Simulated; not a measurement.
C₄H₁₀W⁺, that is W(CH)Me3 with one electron fewer, relaxed as a doublet with UKS PBE-D4/def2-SVP, starting from the PBE-D4/def2-SVP geometry of the neutral singlet. Force threshold 0.02 eV/Å.

In the def2 sets W takes a core potential; there is no spin–orbit coupling. The relaxation made no stability test and no search for a lower SCF solution. No other spin state of charge 1 was run.

Start:

```xyz
15

W    -0.069   -0.080   -0.015
C    -1.209   -1.401   -0.262
H    -1.922   -2.225   -0.416
C     0.761   -0.543    1.874
H     1.528    0.222    2.146
H     1.236   -1.548    1.883
H    -0.029   -0.553    2.658
C    -1.324    1.620   -0.066
H    -0.716    2.542    0.102
H    -2.123    1.571    0.706
H    -1.833    1.701   -1.052
C     1.239   -0.294   -1.661
H     0.698   -0.237   -2.631
H     1.747   -1.284   -1.634
H     2.015    0.509   -1.632
```

```tsv
step	energy (eV)	largest force component (eV/Å)	SCF passes
1	-6119.0928	3.126	29
2	-6119.3249	1.376	35
3	-6119.3727	0.115	33
4	-6119.3786	0.084	27
5	-6119.3819	0.045	29
6	-6119.3825	0.018	25
7	-6119.3829	0.008	26
```

Force components are those of the run's own axes.

End:

```xyz
15

W    -0.123   -0.199    0.035
C    -1.345   -1.516   -0.343
H    -2.088   -2.292   -0.600
C     0.782   -0.502    1.875
H     1.540    0.286    2.091
H     1.274   -1.503    1.852
H    -0.013   -0.486    2.658
C    -1.215    1.546   -0.111
H    -0.506    2.407   -0.056
H    -1.896    1.585    0.774
H    -1.837    1.618   -1.029
C     1.161   -0.222   -1.581
H     0.654   -0.250   -2.569
H     1.787   -1.143   -1.483
H     1.827    0.671   -1.512
```

By distances, no bond broke or formed. The bond that changes most is W1–C2, from 1.76 to 1.84 Å (atoms count from 1).

The force fell under the threshold at step 6, but the optimiser went on. No frequencies were taken in this run, so the end may be a saddle point.

It took 16 s on 4 threads of Arm Neoverse V2 on a shared host.
